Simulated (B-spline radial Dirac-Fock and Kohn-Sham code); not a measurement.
# Elastic scattering of 72 keV electrons by atomic nobelium

These are calculated numbers from a radial finite-basis atomic code; the model is relativistic (Dirac) partial waves in the static field of the Dirac-Fock atom with Furness-McCarthy exchange, without polarisation or absorption potentials.

```csv
θ (°),dσ/dΩ (a₀²/sr),Sherman function
0,866,0.000
10,0.558,0.000
20,0.0605,-0.005
30,0.0147,0.012
40,0.00532,0.068
50,0.00250,0.130
60,0.00144,0.132
70,0.000978,0.042
80,0.000742,-0.116
90,0.000609,-0.294
100,0.000529,-0.446
110,0.000481,-0.546
120,0.000451,-0.584
130,0.000434,-0.563
140,0.000424,-0.497
150,0.000419,-0.396
160,0.000417,-0.275
170,0.000416,-0.140
180,0.000416,0.000
```

The total elastic cross section is 1.26 a₀², the first transport cross section 0.0131 a₀² and the second, weighted with (3/2) sin²θ, 0.0257 a₀². The mean deflection is ⟨1 − cos θ⟩ = 0.0104, and 0.23 % of the collisions scatter beyond 90°.
